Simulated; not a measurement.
Th XIV, 77 electrons, occupied as [Xe] 4f14 5d9.

All-electron calculation, scalar-relativistic Kohn-Sham, BLYP, spin-polarised, spherical densities, point nucleus; open shells are filled with parallel spins first (spin-orbit coupling, left out, can overturn this in heavy ions). Program: a radial shooting solver on a logarithmic mesh with Libxc functionals.

Energy parts (hartree):
total: -26403.2263
kinetic: 30821.0904
electron-nucleus: -66055.6973
Hartree: 9279.1185
exchange-correlation: -447.7378

Orbitals (lengths in bohr, moments of r in powers of bohr; r(90%) holds 90 % of the orbital's charge):
[
 {"orbital": "1s up", "occ.": "1", "eigenvalue (hartree)": "-4052.634", "r(90%)": "0.0260"},
 {"orbital": "1s down", "occ.": "1", "eigenvalue (hartree)": "-4052.634", "r(90%)": "0.0260"},
 {"orbital": "2s up", "occ.": "1", "eigenvalue (hartree)": "-757.5491", "r(90%)": "0.0924"},
 {"orbital": "2s down", "occ.": "1", "eigenvalue (hartree)": "-757.5416", "r(90%)": "0.0924"},
 {"orbital": "2p up", "occ.": "3", "eigenvalue (hartree)": "-634.8461", "r(90%)": "0.0897"},
 {"orbital": "2p down", "occ.": "3", "eigenvalue (hartree)": "-634.8397", "r(90%)": "0.0897"},
 {"orbital": "3s up", "occ.": "1", "eigenvalue (hartree)": "-195.3671", "r(90%)": "0.224"},
 {"orbital": "3s down", "occ.": "1", "eigenvalue (hartree)": "-195.3639", "r(90%)": "0.224"},
 {"orbital": "3p up", "occ.": "3", "eigenvalue (hartree)": "-161.1261", "r(90%)": "0.234"},
 {"orbital": "3p down", "occ.": "3", "eigenvalue (hartree)": "-161.1226", "r(90%)": "0.234"},
 {"orbital": "3d up", "occ.": "5", "eigenvalue (hartree)": "-130.5085", "r(90%)": "0.220"},
 {"orbital": "3d down", "occ.": "5", "eigenvalue (hartree)": "-130.5028", "r(90%)": "0.220"},
 {"orbital": "4s up", "occ.": "1", "eigenvalue (hartree)": "-54.56099", "r(90%)": "0.474"},
 {"orbital": "4s down", "occ.": "1", "eigenvalue (hartree)": "-54.55389", "r(90%)": "0.474"},
 {"orbital": "4p up", "occ.": "3", "eigenvalue (hartree)": "-43.36197", "r(90%)": "0.514"},
 {"orbital": "4p down", "occ.": "3", "eigenvalue (hartree)": "-43.35538", "r(90%)": "0.514"},
 {"orbital": "4d up", "occ.": "5", "eigenvalue (hartree)": "-31.78167", "r(90%)": "0.548"},
 {"orbital": "4d down", "occ.": "5", "eigenvalue (hartree)": "-31.77397", "r(90%)": "0.548"},
 {"orbital": "4f up", "occ.": "7", "eigenvalue (hartree)": "-19.38603", "r(90%)": "0.573"},
 {"orbital": "4f down", "occ.": "7", "eigenvalue (hartree)": "-19.37751", "r(90%)": "0.573"},
 {"orbital": "5s up", "occ.": "1", "eigenvalue (hartree)": "-17.51016", "r(90%)": "0.972"},
 {"orbital": "5s down", "occ.": "1", "eigenvalue (hartree)": "-17.47614", "r(90%)": "0.972"},
 {"orbital": "5p up", "occ.": "3", "eigenvalue (hartree)": "-14.02908", "r(90%)": "1.09"},
 {"orbital": "5p down", "occ.": "3", "eigenvalue (hartree)": "-13.99022", "r(90%)": "1.09"},
 {"orbital": "5d up", "occ.": "5", "eigenvalue (hartree)": "-10.22878", "r(90%)": "1.27"},
 {"orbital": "5d down", "occ.": "4", "eigenvalue (hartree)": "-10.18839", "r(90%)": "1.27"}
]

The highest occupied level is 5d down at -277.24 eV. The density falls to 0.001 e/bohr^3 at r = 2.10 bohr. Summed over all electrons, <r^2> = 18.40 bohr^2, which gives a Langevin (diamagnetic) susceptibility term of -14.6 x 10^-6 cm^3/mol. For comparison, the ionisation energy in NIST's Atomic Spectra Database is 285 eV (theoretical). In exact Kohn-Sham theory the highest level is minus the ionisation energy, but local and semilocal functionals leave it too shallow, through self-interaction and a potential that decays too fast; potentials with the right tail come closer.

Timing: the run behind this took 0.4 s of wall time on one thread (processor not recorded).
